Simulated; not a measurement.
Ra+, 87 electrons, occupied as [Xe] 4f14 5d10 6s1.75 6p6 7s1 6d0.25 (fractional occupations, a model configuration).

Calculated with a radial shooting solver on a logarithmic mesh with Libxc functionals: Dirac Kohn-Sham, exchange-only B88, spin-unpolarised, spherical densities, finite nucleus; open shells fill j = l - 1/2 first; Fermi nuclear charge, rms radius 5.7211 fm.

Energy parts (Ry):
part                    energy
total              -50069.3312
kinetic             59922.1950
electron-nucleus  -127968.6235
Hartree             18852.5992
exchange             -875.5019

Orbitals (lengths in bohr, moments of r in powers of bohr):
| orbital | occ. | eigenvalue (Ry) | <r^2> |
|---|---|---|---|
| 1s1/2 | 2 | -7637.594 | 0.0002965 |
| 2s1/2 | 2 | -1402.649 | 0.004399 |
| 2p1/2 | 2 | -1351.641 | 0.003055 |
| 2p3/2 | 4 | -1125.577 | 0.004226 |
| 3s1/2 | 2 | -348.1602 | 0.02844 |
| 3p1/2 | 2 | -324.7648 | 0.02565 |
| 3p3/2 | 4 | -273.3097 | 0.03185 |
| 3d3/2 | 4 | -235.2473 | 0.02404 |
| 3d5/2 | 6 | -224.5746 | 0.02570 |
| 4s1/2 | 2 | -85.67873 | 0.1336 |
| 4p1/2 | 2 | -75.24430 | 0.1340 |
| 4p3/2 | 4 | -62.14354 | 0.1629 |
| 4d3/2 | 4 | -45.24152 | 0.1647 |
| 4d5/2 | 6 | -42.80780 | 0.1742 |
| 4f5/2 | 6 | -20.68135 | 0.1749 |
| 4f7/2 | 8 | -20.07632 | 0.1799 |
| 5s1/2 | 2 | -18.13001 | 0.6001 |
| 5p1/2 | 2 | -14.24214 | 0.6628 |
| 5p3/2 | 4 | -11.36491 | 0.8104 |
| 5d3/2 | 4 | -5.70912 | 1.092 |
| 5d5/2 | 6 | -5.30063 | 1.162 |
| 6s1/2 | 1.75 | -2.94925 | 3.130 |
| 6p1/2 | 2 | -1.91448 | 4.084 |
| 6p3/2 | 4 | -1.49222 | 5.237 |
| 7s1/2 | 1 | -0.53990 | 21.00 |
| 6d3/2 | 0.25 | -0.43391 | 14.54 |
| 6d5/2 | 0 | -0.40970 | 15.86 |

The highest occupied level is 6d3/2 at -5.904 eV. The electron density at the nucleus is 4.436e+06 e/bohr^3. The density falls to 0.001 e/bohr^3 at r = 4.88 bohr.

Timing: the calculation behind this took 0.2 s (wall time) on one thread (processor not recorded).
